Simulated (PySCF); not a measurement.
Dipole moment of molecules with a metal or metalloid centre, at PBE and at PBE0.

Values in D, from PySCF. Where two bases are given, the first is that of PBE. PBE0 is a level with its own limits.

| system | basis | PBE | PBE0 | PBE − PBE0 |
|---|---|---|---|---|
| B(Cl)(H)(SeH) singlet | def2-TZVP | 0.74 | 0.66 | 0.08 |
| Bi(NMe2)2(TeH) singlet | def2-SVP | 2.31 | 2.52 | -0.21 |
| Al(H)(OMe)2 singlet | def2-TZVP | 1.66 | 1.68 | -0.02 |
| Te(Br)(GeH3) singlet | def2-TZVP | 1.88 | 2.06 | -0.18 |
| Al(Cl)(Me)(SiMe3) singlet | def2-SVP | 1.31 | 1.39 | -0.09 |
| Al(OH)(OMe)2 singlet | def2-TZVP | 0.35 | 0.37 | -0.02 |
| Cd(SeH)(OSiH3) singlet | def2-TZVP | 1.64 | 1.57 | 0.08 |
| Si(CCH)(Me)2(OH) singlet | def2-TZVP | 1.07 | 1.17 | -0.10 |
| Ga(OMe)3 singlet | def2-TZVP | 2.15 | 2.31 | -0.16 |
| Si(Cl)3(iPr) singlet | def2-TZVP | 2.19 | 2.26 | -0.07 |
| Si(Et)(NH2)3 singlet | def2-SVP | 1.09 | 1.10 | -0.01 |
| Ge(H)(Cl)2(Et) singlet | def2-TZVP | 2.75 | 2.85 | -0.10 |
| Si(GeH3)(OH)(OMe)2 singlet | def2-SVP | 1.41 | 1.38 | 0.03 |
| CB(C)[SiH](Cl)Cl singlet | def2-TZVP | 2.61 | 2.70 | -0.08 |
| O[Si](O)(O)N[SiH](Cl)Cl singlet | def2-TZVP | 2.25 | 2.26 | -0.01 |
| Ga(H)(OH)2(py) singlet | def2-SVP | 5.10 | 5.19 | -0.09 |
| Ga(OH)(OMe)2 singlet | def2-TZVP | 0.24 | 0.25 | -0.01 |
| O[Si](O)(O)N[SiH](F)F singlet | def2-TZVP | 1.41 | 1.50 | -0.08 |
| N[SiH2]OB(O)O singlet | def2-TZVP | 1.37 | 1.34 | 0.03 |
| Sn(H)2(NHMe)2 singlet | def2-TZVP | 0.92 | 1.02 | -0.10 |
| Al(Me)2(NHiPr) singlet | def2-SVP | 0.89 | 0.79 | 0.09 |
| Si(F)(Me) singlet | def2-TZVP | 1.56 | 1.65 | -0.09 |
| B(OH)2(SeH) singlet | def2-TZVP | 1.29 | 1.28 | 0.01 |
| Sn(H)2(OH)2 singlet | def2-TZVP | 0.43 | 0.58 | -0.14 |

The mean difference from PBE0 is -0.05 D (median -0.08) and the mean absolute one 0.08 D (median 0.08); PBE lies above in 6 and below in 18 of 24 cases. It is closest for B(OH)2(SeH) singlet (0.01), Ga(OH)(OMe)2 singlet (-0.01), Si(Et)(NH2)3 singlet (-0.01) and furthest off for Bi(NMe2)2(TeH) singlet (-0.21), Te(Br)(GeH3) singlet (-0.18), Ga(OMe)3 singlet (-0.16).
